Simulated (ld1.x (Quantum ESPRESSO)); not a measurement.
## Np: excitation energies, all-electron against RRKJ

```json
{
 "Element": "neptunium (Np)",
 "Generator": "ld1.x (Quantum ESPRESSO) 7.5",
 "Type": "norm-conserving RRKJ (Kleinman–Bylander form)",
 "Functional": "PBE",
 "Relativity": "scalar-relativistic",
 "Frozen core": "[Xe] 4f14 5d10",
 "Valence charge": "15",
 "Reference configuration": "5f4 6s2 6p6 6d1 7s1 7p0 (charge +1)",
 "Partial waves": "6s (bound): rc 1.70 bohr; 6d (bound): rc 2.30 bohr; 5f (bound): rc 1.20 bohr; 6p (bound): rc 1.70 bohr",
 "Local potential": "the p channel",
 "Core correction": "a·sin(br)/r model core inside 1.10 bohr",
 "rho0": "0.005"
}
```

Occupied shells without a wave of their own: 7s. They enter only through the test configuration that unscreens the potential, and ld1.x also counts them in the model core charge.

Energies are relative to the spin-unpolarised reference configuration 5f4 6s2 6p6 6d1 7s1 7p0; without spin polarisation the order of configurations can differ from experiment. Not all tests gave a result: 1 of 7 tests not solved or not reliable. Left out of the table: 5f4 6s2 6p6 6d1 7s0 7p1 (solver errors, printed error -2.2 eV).

ld1.x takes every shell without a wave as core, so the model core holds the 7s electrons as well and exchange and correlation see them twice. This cancels in the reference configuration, but the file is broken for other ones, and its errors say nothing about a proper core correction.

```
  valence configuration  charge  ΔE all-electron (eV)  error AE − PS (meV)
5f4 6s2 6p6 6d1 7s2 7p0       0                -6.817                 -7.9
5f4 6s2 6p6 6d1 7s0 7p0      +2                12.254                 -170
5f4 6s2 6p6 6d0 7s0 7p0      +3                30.602                 -338
5f5 6s2 6p6 6d0 7s2 7p0       0                -7.794                 -129
5f3 6s2 6p6 6d0 7s0 7p0      +4                64.805                 -458
5f4 6s2 6p6 6d2 7s0 7p0      +1                 1.649                  -82
```

Levels in the configuration 5f4 6s2 6p6 6d2 7s0 7p0:

```json
{"level": "5f", "all-electron (eV)": "-9.214", "pseudo (eV)": "-9.337"}
{"level": "6s", "all-electron (eV)": "-54.868", "pseudo (eV)": "-54.956"}
{"level": "6p", "all-electron (eV)": "-29.005", "pseudo (eV)": "-29.062"}
{"level": "6d", "all-electron (eV)": "-7.112", "pseudo (eV)": "-7.152"}
```

Run time: the run behind this took 2.8 s of wall time on one thread (processor not recorded).
